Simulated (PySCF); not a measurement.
The same groups moved round the core (silole formyl+trifluoromethyl). Gas-phase values, no solvent. One relaxed conformer stands for each flexible species; it need not be the lowest. Strings in code marks are SMILES.

The numbers are results of PySCF with PBE-D3(BJ)/def2-TZVP // B3LYP-D3(BJ)/def2-SVP, not measurements. Excitations are Tamm–Dancoff values on a coarser integration grid. The basis has no diffuse functions, so Rydberg states are missing or too high.

```json
[
 {"species": "`[SiH2]1C(C=O)=C(C(F)(F)F)C=C1` (O–C–C–Si torsion 0°)", "T1 excitation (TDA) (eV)": "___", "HOMO (eV)": "___", "S1–T1 gap (TDA) (eV)": "0.32", "LUMO (eV)": "-3.91", "S1 oscillator strength": "0.000"},
 {"species": "`FC(C1=C(C=O)C=C[SiH2]1)(F)F` (O–C–C–C torsion 180°)", "T1 excitation (TDA) (eV)": "2.12", "HOMO (eV)": "___", "S1–T1 gap (TDA) (eV)": "0.36", "LUMO (eV)": "-3.97", "S1 oscillator strength": "0.000"},
 {"species": "`O=CC1[SiH2]C=C(C(F)(F)F)C=1` (O–C–C–Si torsion 0°)", "T1 excitation (TDA) (eV)": "___", "HOMO (eV)": "___", "S1–T1 gap (TDA) (eV)": "0.27", "LUMO (eV)": "-3.86", "S1 oscillator strength": "0.000"},
 {"species": "`O=CC1=C[SiH2]C=C1C(F)(F)F` (O–C–C–C torsion 0°)", "T1 excitation (TDA) (eV)": "2.19", "HOMO (eV)": "-6.18", "S1–T1 gap (TDA) (eV)": "0.29", "LUMO (eV)": "-3.82", "S1 oscillator strength": "0.000"},
 {"species": "`O=C[Si@@H]1C=CC=C1C(F)(F)F` (O–C–Si–C torsion 113°)", "T1 excitation (TDA) (eV)": "2.33", "HOMO (eV)": "___", "S1–T1 gap (TDA) (eV)": "___", "LUMO (eV)": "-3.36", "S1 oscillator strength": "0.055"},
 {"species": "`C1=CC=C[Si]1(C=O)C(F)(F)F` (O–C–Si–C torsion 175°)", "T1 excitation (TDA) (eV)": "2.29", "HOMO (eV)": "-5.86", "S1–T1 gap (TDA) (eV)": "0.66", "LUMO (eV)": "-3.18", "S1 oscillator strength": "0.032"}
]
```

Question: Fill in the missing entries.

Answer: 
- `[SiH2]1C(C=O)=C(C(F)(F)F)C=C1` (O–C–C–Si torsion 0°), T1 excitation (TDA) (eV): 2.03
- `[SiH2]1C(C=O)=C(C(F)(F)F)C=C1` (O–C–C–Si torsion 0°), HOMO (eV): -6.13
- `FC(C1=C(C=O)C=C[SiH2]1)(F)F` (O–C–C–C torsion 180°), HOMO (eV): -6.31
- `O=CC1[SiH2]C=C(C(F)(F)F)C=1` (O–C–C–Si torsion 0°), T1 excitation (TDA) (eV): 2.09
- `O=CC1[SiH2]C=C(C(F)(F)F)C=1` (O–C–C–Si torsion 0°), HOMO (eV): -6.10
- `O=C[Si@@H]1C=CC=C1C(F)(F)F` (O–C–Si–C torsion 113°), HOMO (eV): -5.87
- `O=C[Si@@H]1C=CC=C1C(F)(F)F` (O–C–Si–C torsion 113°), S1–T1 gap (TDA) (eV): 0.59
